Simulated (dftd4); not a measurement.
C3H11AlO, triplet, at a GFN2-xTB geometry (such geometries of metal compounds can be far from the true shape) (a higher spin typed on purpose: for a closed-shell molecule this is an excited state); D4 for pbe0 in dftd4.

The dftd4 input:
```
$ dftd4 mol.xyz --func pbe0 --charge 0 --json dftd4.json --noedisp

# file mol.xyz
16

Al     0.05814872    -0.68859355    -0.14483192
C      1.27096724     0.87804515    -1.06486518
H      2.33077306     0.74748280    -0.89608547
H      0.94765779     1.85868433    -0.73040790
H      1.03254394     0.73804567    -2.11170529
C      1.49979497    -0.21781381     1.47134474
H      1.71703495     0.80833994     1.76291565
H      2.42058536    -0.72152990     1.19138237
H      1.04116652    -0.75212693     2.30360716
C     -1.49003158    -0.30049849    -1.49662563
H     -1.75923201     0.74068993    -1.72039361
H     -2.41121023    -0.80993780    -1.18749397
H     -1.20168616    -0.75521844    -2.44918483
O     -1.19980081     0.40647946     1.19325913
H     -1.97186072     0.75902959     0.74104843
H     -0.98768307     0.92802433     1.97393601
```

What the program printed (banner, timings and long lists left out):

```
                    ____  _____ _____     ____  _  _
      -------------|  _ \|  ___|_   _|---|  _ \| || |------------
     |             | | | | |_    | | ___ | | | | || |_           |
     |             | |_| |  _|   | ||___|| |_| |__   _|          |
     |             |____/|_|     |_|     |____/   |_|            |
     |             ===================================           |
     |            E. Caldeweyher, S. Ehlert & S. Grimme          |
     |          Mulliken Center for Theoretical Chemistry        |
     |                    University of Bonn                     |
      -----------------------------------------------------------

Rational (Becke-Johnson) damping: pbe0-D4-ATM
---------------------
  s6         1.0000
  s8         1.2007
  s9         1.0000
  a1         0.4009
  a2         5.0293
 alp        16.0000
--------------------

Dispersion energy:      -9.2881322529901E-03 Eh

[Info] JSON dump of results written to 'dftd4.json'
```
